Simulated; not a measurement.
Coupled-cluster diagnostics for C14H20, a nanocrystal cut from cubic diamond.

Geometry of the singlet (PBE-D4/def2-SVP):

```xyz
34

C    -0.954   -0.017   -2.113
C    -0.146   -1.060    2.070
C    -1.398    0.305    0.364
C     0.295   -1.394   -0.387
C     1.492    0.395   -1.730
C     1.051    0.717    0.748
C    -0.199    2.091   -0.980
C     0.199   -2.091    0.980
C    -1.051   -0.718   -0.748
C     0.146    1.060   -2.070
C    -1.492   -0.395    1.729
C     0.954    0.017    2.113
C    -0.295    1.394    0.387
C     1.398   -0.305   -0.364
H    -1.931    0.444   -2.373
H    -0.729   -0.763   -2.906
H    -0.215   -1.565    3.057
H    -2.373    0.784    0.121
H     0.544   -2.142   -1.172
H     1.764   -0.343   -2.515
H     2.301    1.157   -1.709
H     1.847    1.495    0.782
H    -1.162    2.593   -1.218
H     0.578    2.886   -0.945
H    -0.578   -2.886    0.945
H     1.162   -2.593    1.218
H    -1.847   -1.495   -0.782
H     0.215    1.566   -3.057
H    -2.302   -1.157    1.710
H    -1.764    0.343    2.515
H     0.728    0.763    2.906
H     1.931   -0.444    2.373
H    -0.544    2.142    1.172
H     2.373   -0.784   -0.121
```

Correlated methods freeze 14 core orbitals.

(1) Estimate the CCSD(T) correlation energy, the shares of MP2 and (T), T1 and the reference's ⟨S²⟩ for: charge 0, singlet, own geometry in def2-SVP; and the rough time on 2 threads of AMD EPYC 7R13 on a shared host and a share (18 GiB) of an NVIDIA H100 80GB HBM3.

Answers

(1) 
```json
{"state": "charge 0, singlet, own geometry", "basis": "def2-SVP", "correlation (eV)": "-58.663", "MP2 share (%)": "90.7", "(T) share (%)": "3.6", "T1": "0.008", "⟨S²⟩ (pure)": "0.00 (0.00)", "wall time": "38 s"}
```
Customary marks for T1 are 0.02 (closed shells), 0.045 (open shells) and about 0.05 (3d metals). T1 stays under 0.02 throughout.
